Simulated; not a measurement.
Species: Md3+. Configuration: [Hg] 5f14 6p4 (not the ground configuration). Method: Dirac Kohn-Sham, revPBE, spin-unpolarised, spherical densities, finite nucleus; open shells fill j = l - 1/2 first; Fermi nuclear charge, rms radius 5.89 fm (estimated from 0.836 A^(1/3) + 0.57 fm); computed with a radial shooting solver on a logarithmic mesh with Libxc functionals.

Unscreened Slater integrals over Kohn-Sham orbitals (cm^-1). Large and small components are both included.

integral,value
"F0(5f7/2,5f7/2)",183090
"F2(5f7/2,5f7/2)",89626
"F4(5f7/2,5f7/2)",58160
"F6(5f7/2,5f7/2)",42585
"F0(5f7/2,5f5/2)",186150
"F2(5f7/2,5f5/2)",91233
"F4(5f7/2,5f5/2)",59258
"G2(5f7/2,5f5/2)",91071
"G4(5f7/2,5f5/2)",59174
"G6(5f7/2,5f5/2)",43354
"F0(5f7/2,6p3/2)",139150
"F2(5f7/2,6p3/2)",58900
"G2(5f7/2,6p3/2)",37035
"G4(5f7/2,6p3/2)",27393
"F0(5f7/2,6p1/2)",157620
"G4(5f7/2,6p1/2)",39001
"F0(5f5/2,5f5/2)",189340
"F2(5f5/2,5f5/2)",93013
"F4(5f5/2,5f5/2)",60496
"F0(5f5/2,6p3/2)",140350
"F2(5f5/2,6p3/2)",58190
"G2(5f5/2,6p3/2)",35113
"G4(5f5/2,6p3/2)",26195
"F0(5f5/2,6p1/2)",159390
"G2(5f5/2,6p1/2)",52503
"F0(6p3/2,6p3/2)",121570
"F2(6p3/2,6p3/2)",66616
"F0(6p3/2,6p1/2)",131110
"G2(6p3/2,6p1/2)",65272
"F0(6p1/2,6p1/2)",144590

The calculation behind this needed 0.28 s on one thread (processor not recorded).
